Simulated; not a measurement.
The structure below was handed to an optimiser as a first guess. SiCl3(OH), start shape: square planar, trans Cl/Cl, Cl/O.

```xyz
6

Si     0.0000     0.3147    -0.1465
Cl     2.2329     0.3147    -0.1465
Cl     0.0000     2.5476    -0.1465
Cl    -2.2329     0.3147    -0.1465
O      0.0000    -1.5408    -0.1465
H      0.0000    -1.9508     0.7326
```
Charge 0, spin multiplicity 1.

Describe the outcome of relaxing it with B3LYP (VWN5)/def2-TZVP, restricted.

After 16 energy evaluations the energy has fallen by 3.69 eV and the intended bonds are there, in a shape that is tetrahedral. The end point (Cs): first-order saddle, 162i cm⁻¹. The lowest imaginary mode moves mainly H6. The symmetry of the start probably held the run here.
Pushed off the saddle, the structure relaxes by a further 0.016 eV and now the bonds are those of the previous point, in a shape that is tetrahedral (now against before: another conformation, Cl–Si–O–H torsions 60/180° against 0/120°). The end point (Cs): minimum.

Final geometry:
```xyz
6

Si    -0.0561     0.2075    -0.2075
Cl     1.6788     0.2290    -1.2911
Cl    -0.0414     1.8319     1.0360
Cl    -1.6549     0.3029    -1.4556
O     -0.2072    -1.1723     0.6313
H      0.4597    -1.3988     1.2870
```

Bonds are judged by distance (1.2 times the sum of covalent radii, 1.32 for bridging hydrogen, 1.5 where pieces are held stiffly; atoms across a flat four-ring of two O, N, S or halogen bridges, and doubly bridged s-block atoms, are not joined).
